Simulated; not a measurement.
Rg IV, 108 electrons, occupied as [Rn] 5f14 6d6 7s1 7p1 (not the ground configuration). Method: scalar-relativistic Kohn-Sham, PBEsol, spin-polarised, spherical densities, finite nucleus; open shells are filled with parallel spins first (spin-orbit coupling, left out, can overturn this in heavy ions); Fermi nuclear charge, rms radius 6.05 fm (estimated from 0.836 A^(1/3) + 0.57 fm); computed with a radial shooting solver on a logarithmic mesh with Libxc functionals.

Normalised radial functions P(r) = r R(r), r in bohr:

| r | 6p up | 7s down |
|---|---|---|
| 0.0008526 | 0.0046 | 0.0563 |
| 0.0009926 | 0.0058 | 0.0603 |
| 0.001165 | 0.0074 | 0.0645 |
| 0.001356 | 0.0093 | 0.0684 |
| 0.001591 | 0.0118 | 0.0722 |
| 0.001867 | 0.0150 | 0.0757 |
| 0.002174 | 0.0188 | 0.0784 |
| 0.002551 | 0.0237 | 0.0803 |
| 0.002994 | 0.0300 | 0.0811 |
| 0.003485 | 0.0372 | 0.0803 |
| 0.00409 | 0.0466 | 0.0775 |
| 0.0048 | 0.0581 | 0.0722 |
| 0.005588 | 0.0711 | 0.0645 |
| 0.006557 | 0.0874 | 0.0531 |
| 0.007634 | 0.1053 | 0.0388 |
| 0.008958 | 0.1266 | 0.0200 |
| 0.01051 | 0.1500 | -0.0022 |
| 0.01224 | 0.1733 | -0.0260 |
| 0.01436 | 0.1972 | -0.0523 |
| 0.01685 | 0.2178 | -0.0777 |
| 0.01962 | 0.2309 | -0.0981 |
| 0.02302 | 0.2335 | -0.1118 |
| 0.02702 | 0.2191 | -0.1131 |
| 0.03145 | 0.1849 | -0.0994 |
| 0.03691 | 0.1238 | -0.0670 |
| 0.04297 | 0.0420 | -0.0200 |
| 0.05043 | -0.0634 | 0.0409 |
| 0.05918 | -0.1744 | 0.1020 |
| 0.06889 | -0.2640 | 0.1452 |
| 0.08085 | -0.3137 | 0.1576 |
| 0.09487 | -0.2903 | 0.1228 |
| 0.1104 | -0.1869 | 0.0453 |
| 0.1296 | -0.0035 | -0.0651 |
| 0.1509 | 0.2008 | -0.1633 |
| 0.1771 | 0.3761 | -0.2145 |
| 0.2078 | 0.4301 | -0.1765 |
| 0.2419 | 0.3213 | -0.0557 |
| 0.2839 | 0.0509 | 0.1183 |
| 0.3331 | -0.2887 | 0.2607 |
| 0.3878 | -0.5435 | 0.2919 |
| 0.4551 | -0.6089 | 0.1788 |
| 0.5341 | -0.4073 | -0.0492 |
| 0.6218 | -0.0155 | -0.2812 |
| 0.7296 | 0.4724 | -0.4288 |
| 0.8494 | 0.8630 | -0.4059 |
| 0.9968 | 1.0880 | -0.2035 |
| 1.17 | 1.0927 | 0.1184 |
| 1.362 | 0.9352 | 0.4399 |
| 1.598 | 0.6841 | 0.6989 |
| 1.875 | 0.4312 | 0.8175 |
| 2.183 | 0.2409 | 0.7935 |
| 2.562 | 0.1107 | 0.6593 |
| 3.007 | 0.0421 | 0.4706 |
| 3.5 | 0.0137 | 0.2946 |
| 4.107 | 0.0033 | 0.1519 |
| 4.782 | 0.0007 | 0.0678 |
| 5.611 | 0.0001 | 0.0235 |
| 6.585 | 0.0000 | 0.0064 |
| 7.666 | 0.0000 | 0.0014 |
| 8.996 | 0.0000 | 0.0002 |

6p up: eigenvalue -96.871 eV, 4 radial nodes at r = 0.0459, 0.130, 0.291, 0.625 bohr, <r> = 1.18 bohr, 90 % of the charge inside 1.68 bohr. 7s down (empty): eigenvalue -37.180 eV, 6 radial nodes at r = 0.0104, 0.0454, 0.118, 0.255, 0.518, 1.11 bohr, <r> = 2.16 bohr, 90 % of the charge inside 3.06 bohr.

Time and hardware: the calculation behind this took 0.37 s (wall time) on one thread (processor not recorded).
